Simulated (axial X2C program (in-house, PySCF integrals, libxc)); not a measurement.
# AsAt with a deliberately poor setting

Computed with an axial X2C code built on PySCF integrals.

Input:
```json
{"zs": [85, 33], "q": 0, "bas": ["dyall-v2z", "dyall-v2z"], "levels": ["PBE0", "HF", "BLYP", "B97-3"], "cc": false, "r0": 2.68, "npts": 10, "nst": 2, "ntry": 6, "opt": {"nrad": 20, "nth": 6}}
```
```bash
python so2c.py task.json out
```

Keys: zs atomic numbers; q charge; bas basis sets; levels methods; cc coupled cluster on or off; r0 starting distance in Å; npts points on the curve; nst determinants followed; ntry starts of the search; nrad radial grid points; nth angular grid points. HF also brings MP2.

Q: One numerical setting was spoiled on purpose. Which, and what came out?

A: Integration grid too coarse. The grid acts on the functional rows and the state search only. States: spin-free M_S = 1, Λ = 0; 2c Ω = 1. The apparent results, which are not to be taken for properties of AsAt:

```json
{"Hamiltonian": "spin-free", "level": "PBE0", "points converged": "10 of 10", "Re (Å)": "2.618", "ωe (cm⁻¹)": "224", "De (eV)": "2.01", "curve-fit residual (μEh)": "0.38"}
{"Hamiltonian": "spin-free", "level": "HF", "points converged": "10 of 10", "Re (Å)": "2.649", "ωe (cm⁻¹)": "208", "De (eV)": "0.61", "curve-fit residual (μEh)": "8.3"}
{"Hamiltonian": "spin-free", "level": "MP2", "points converged": "10 of 10", "Re (Å)": "2.621", "ωe (cm⁻¹)": "232", "De (eV)": "1.54", "curve-fit residual (μEh)": "44"}
{"Hamiltonian": "spin-free", "level": "BLYP", "points converged": "10 of 10", "Re (Å)": "2.678", "ωe (cm⁻¹)": "202", "De (eV)": "2.13", "curve-fit residual (μEh)": "1.1"}
{"Hamiltonian": "spin-free", "level": "B97-3", "points converged": "10 of 10", "Re (Å)": "2.633", "ωe (cm⁻¹)": "220", "De (eV)": "1.94", "curve-fit residual (μEh)": "0.26"}
{"Hamiltonian": "2c", "level": "PBE0", "points converged": "10 of 10", "Re (Å)": "2.659", "ωe (cm⁻¹)": "204", "De (eV)": "1.38", "curve-fit residual (μEh)": "0.47"}
{"Hamiltonian": "2c", "level": "HF", "points converged": "10 of 10", "Re (Å)": "2.745", "ωe (cm⁻¹)": "113", "De (eV)": "-0.01", "curve-fit residual (μEh)": "13"}
{"Hamiltonian": "2c", "level": "MP2", "points converged": "10 of 10", "Re (Å)": "2.636", "ωe (cm⁻¹)": "250", "De (eV)": "0.88", "curve-fit residual (μEh)": "57"}
{"Hamiltonian": "2c", "level": "BLYP", "points converged": "10 of 10", "Re (Å)": "2.732", "ωe (cm⁻¹)": "175", "De (eV)": "1.53", "curve-fit residual (μEh)": "2.9"}
{"Hamiltonian": "2c", "level": "B97-3", "points converged": "10 of 10", "Re (Å)": "2.676", "ωe (cm⁻¹)": "199", "De (eV)": "1.32", "curve-fit residual (μEh)": "0.35"}
```

Cost: 11 timed runs behind this (inputs of 2 atoms) needed 1.4 to 34 s of wall time each (median 11 s), on one thread of Arm Neoverse N1. The hosts were shared with other jobs.
